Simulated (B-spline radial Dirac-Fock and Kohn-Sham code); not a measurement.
## Energy-loss ionisation edge M3 (3p3/2) of Sg

System: the free seaborgium atom in the configuration 1s2 2s2 2p6 3s2 3p6 3d10 4s2 4p6 4d10 4f14 5s2 5p6 5d10 5f14 6s2 6p6 6d4 7s2 (predicted ground configuration). Calculated with a radial B-spline solver, using the first Born approximation with generalised oscillator strengths from a Dirac-Hartree-Slater potential (longitudinal and transverse terms; continuum final states only, so no white lines or fine structure). The edge is taken at 6339.1 eV (orbital energy of the model).

Partial cross sections σ(β, Δ) in barn, integrated over a window Δ above the edge and up to the collection semi-angle β, for parallel illumination:

```tsv
E₀ (kV)	β (mrad)	Δ = 25 eV	Δ = 50 eV	Δ = 100 eV	Δ = 200 eV	Δ = 300 eV
60	20	0.231	0.475	0.950	1.85	2.69
60	100	2.78	5.87	12.0	23.7	34.8
80	50	1.38	2.86	5.75	11.3	16.5
100	5	0.0276	0.0564	0.112	0.217	0.315
100	100	2.98	6.30	12.9	25.7	37.8
120	5	0.0341	0.0695	0.138	0.267	0.388
120	10	0.132	0.270	0.535	1.04	1.51
200	5	0.0625	0.127	0.251	0.486	0.705
200	10	0.236	0.480	0.950	1.84	2.68
200	20	0.731	1.49	2.97	5.78	8.42
300	5	0.107	0.217	0.428	0.829	1.20
300	10	0.385	0.783	1.55	3.01	4.37
300	50	2.07	4.33	8.77	17.4	25.5
300	100	?	?	?	?	?
```

Question: Give the row for 300 kV and 100 mrad.

Answer: 2.74 b for 25 eV, 5.90 b for 50 eV, 12.3 b for 100 eV, 24.8 b for 200 eV, 36.7 b for 300 eV.
